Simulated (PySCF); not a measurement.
**From MP2 to CCSD(T): MAt along group 15**

MP2 and CCSD(T) in PySCF with def2-SVP on every atom (core potentials on Sb, Bi, At), for the lowest determinant that a PBE0 search found; no spin–orbit coupling.

| molecule | state (unpaired electrons) | MP2 Re (Å) | MP2 ωe (cm⁻¹) | MP2 De (eV) | CCSD(T) Re (Å) | CCSD(T) ωe (cm⁻¹) | CCSD(T) De (eV) |
| --- | --- | --- | --- | --- | --- | --- | --- |
| AtN | triplet (π ↑↑) | 2.151 | 519 | 0.68 | 2.185 | 458 | 0.94 |
| PAt | triplet (π ↑↑) | 2.535 | 327 | 1.51 | 2.556 | 306 | 1.54 |
| SbAt | triplet (π ↑↑) | 2.826 | 180 | 1.61 | 2.848 | 169 | 1.59 |
| BiAt | triplet (π ↑↑) | 2.905 | 155 | 1.59 | ? | ? | ? |

**Question.** Estimate the CCSD(T) values of BiAt by adding the mean shift from MP2 to CCSD(T) of the other rows, and compare with the calculation.

**Answer.** The mean shifts are +2.6 pm, -31 cm⁻¹ and +0.09 eV, which give 2.931 Å, 124 cm⁻¹ and 1.68 eV. CCSD(T)/def2-SVP gives Re = 2.937 Å, ωe = 140 cm⁻¹, De = 1.57 eV.

**Question.** What are the mean differences of MP2 from CCSD(T) over the whole series?

**Answer.** Re -2.7 pm, ωe +27 cm⁻¹, De -0.06 eV.

In a basis of this size CCSD(T) is itself not converged; it tends to give bonds that are too long and too weak.

Correlated steps freeze the inner cores (5 to 9 orbitals); shallow outer-core shells are correlated. UHF and ROHF references stand side by side, which adds small steps between rows. Correlated levels converge slowly with the basis: in double zeta they bind strong bonds too weakly, by up to about 1 eV, and carry superposition errors of some tenths. Spin–orbit coupling is left out, which matters for elements this heavy, above all for dissociation energies. States were picked by a PBE0 search and need not be the measured ground states.
